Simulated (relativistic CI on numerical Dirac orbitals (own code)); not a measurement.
## Radial parameters of Fm⁹⁺

Computed by Dirac-Coulomb-Breit CI, KLI orbitals optimised for each configuration, model QED (radiative potential, 1s self-energy scaled to tabulated hydrogen-like ionisation energies), unscaled Slater integrals (own radial code, finite nucleus).

Slater integrals F^k, G^k are unscaled and averaged over j, outside the closed core [Xe] 4f14 5d10 6p6; ζ comes from projecting the Hamiltonian with its Breit term on Σ l·s of the shell.

- 5f5 6s2: F^2(5f,5f) = 112340, F^4(5f,5f) = 75008, F^6(5f,5f) = 55729, ζ(5f) = 5859.2 cm⁻¹; <r>(5f) = 0.9061, <r^2>(5f) = 0.9479 (bohr units).
- 5f7: F^2(5f,5f) = 110670, F^4(5f,5f) = 73777, F^6(5f,5f) = 54764, ζ(5f) = 5647 cm⁻¹; <r>(5f) = 0.9189, <r^2>(5f) = 0.9764 (bohr units).
- 5f4 6s2 6d: F^2(5f,5f) = 114090, F^4(5f,5f) = 76298, F^6(5f,5f) = 56745, ζ(5f) = 6088.3, F^2(5f,6d) = 53407, F^4(5f,6d) = 29143, G^1(5f,6d) = 20422, G^3(5f,6d) = 18847, G^5(5f,6d) = 15433, ζ(6d) = 8960.3 cm⁻¹; <r>(5f) = 0.8932, <r^2>(5f) = 0.9198, <r>(6d) = 1.612, <r^2>(6d) = 2.892 (bohr units).

Averages of the first 8 configurations, taken without configuration mixing, which lowers the lowest level and can move excited configurations by several eV; other configurations of the list can lie among them:

```csv
Configuration,Parity,States,Average energy above the lowest level (eV)
5f5 6s2,odd,2002,11.3
5f7,odd,3432,115.6
5f4 6s2 6d,even,10010,56.2
5f4 6s2 7s,even,2002,72.5
5f4 6s2 7p,odd,6006,88.0
5f3 6s2 7s2,odd,364,141.1
5f4 6s2 8s,even,2002,111.2
5f5 7s2,odd,2002,238.5
```

Timing: the calculation behind this took 3.2 s (wall time) on one thread (processor not recorded).
